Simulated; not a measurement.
Ac V, 85 electrons, occupied as [Hg] 6p4.5 5f0.5 (fractional occupations, a model configuration). Calculated with a radial shooting solver on a logarithmic mesh with Libxc functionals: scalar-relativistic Kohn-Sham, BP86, spin-polarised, spherical densities, finite nucleus; open shells are filled with parallel spins first (spin-orbit coupling, left out, can overturn this in heavy ions); Fermi nuclear charge, rms radius 5.6697 fm.

Normalised radial functions P(r) = r R(r), r in bohr:

r           5d up  6p down
0.001206   0.0000   0.0025
0.001635   0.0001   0.0041
0.002198   0.0002   0.0067
0.002979   0.0004   0.0108
0.004037   0.0008   0.0173
0.005471   0.0019   0.0274
0.007414   0.0041   0.0427
0.01005    0.0090   0.0645
0.01362    0.0192   0.0931
0.01846    0.0397   0.1258
0.02481    0.0771   0.1527
0.03363    0.1434   0.1569
0.04558    0.2437   0.1121
0.06177    0.3642   0.0029
0.08372    0.4470  -0.1416
0.1135     0.3846  -0.2208
0.1538     0.0854  -0.1152
0.2084    -0.3709   0.1519
0.2802    -0.6442   0.3127
0.3797    -0.3908   0.1086
0.5146     0.3502  -0.3214
0.6974     1.0341  -0.4487
0.9452     1.1542  -0.0050
1.281      0.7745   0.6239
1.736      0.3296   0.8757
2.353      0.0836   0.6431
3.163      0.0117   0.2769
4.287      0.0007   0.0616
5.811      0.0000   0.0062
7.875      0.0000   0.0002

5d up: eigenvalue -114.47 eV, 2 radial nodes at r = 0.163, 0.452 bohr, <r> = 0.960 bohr, 90 % of the charge inside 1.40 bohr. 6p down: eigenvalue -51.494 eV, 4 radial nodes at r = 0.0622, 0.177, 0.411, 0.947 bohr, <r> = 1.88 bohr, 90 % of the charge inside 2.67 bohr.

The run behind this took 0.45 s (wall time) on one thread (processor not recorded).
